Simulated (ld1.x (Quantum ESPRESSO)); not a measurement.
BP86 PAW dataset for Pu, non-relativistic all-electron reference.

* Element: plutonium (Pu)
* Generator: ld1.x (Quantum ESPRESSO) 7.5
* Type: PAW
* Functional: BP86
* Relativity: non-relativistic
* Frozen core: [Xe] 4f14 5d10
* Valence charge: 16
* Reference configuration: 5f6 6s2 6p6 6d0 7s2 7p0
* Partial waves: 6s (bound): rcut 2.15, rcutus 2.30 bohr; 7s (bound): rcut 2.15, rcutus 2.30 bohr; 6p (bound): rcut 2.80, rcutus 3.85 bohr; 7p (bound, empty): rcut 2.80, rcutus 3.85 bohr; 6d (bound, empty): rcut 2.55, rcutus 3.45 bohr; 6d channel at 0.4 Ry: rcut 2.55, rcutus 3.45 bohr; 5f (bound): rcut 0.85, rcutus 0.95 bohr; 5f channel at 0.1 Ry: rcut 0.85, rcutus 0.95 bohr
* Local potential: all-electron potential smoothed inside 2.95 bohr (lloc = -1)
* Core correction: a·sin(br)/r model core, default radius (ld1.x builds one for every PAW set, though the input has nlcc=.false.)
* Augmentation charge: BESSEL, radius 0.80 bohr

Problem. Does the generator finish with these settings?

Solution. Yes, a potential is produced and its reference levels are reproduced.

Problem. Is the overlap operator S = 1 + Σ q|β⟩⟨β| positive definite (Bessel basis up to 400 Ry)?

Solution. No: its lowest eigenvalue is -0.870, in the p channel, so the generalised eigenproblem breaks down once the basis is large enough.

Its largest configuration-test error is +4.2 meV (5f6 6s2 6p6 6d0 7s0 7p0). Test run stopped at test 3 of 7 (negative rho).

The ghost test of this file was not conclusive. Its overlap operator is not positive definite in a basis up to 400 Ry (lowest eigenvalue p -0.87), so the file is unfit for use: the generalised eigenproblem breaks down once the basis is large enough, and its test numbers describe a broken file.

The calculation behind this needed 1.6 s of wall time on one thread (processor not recorded).
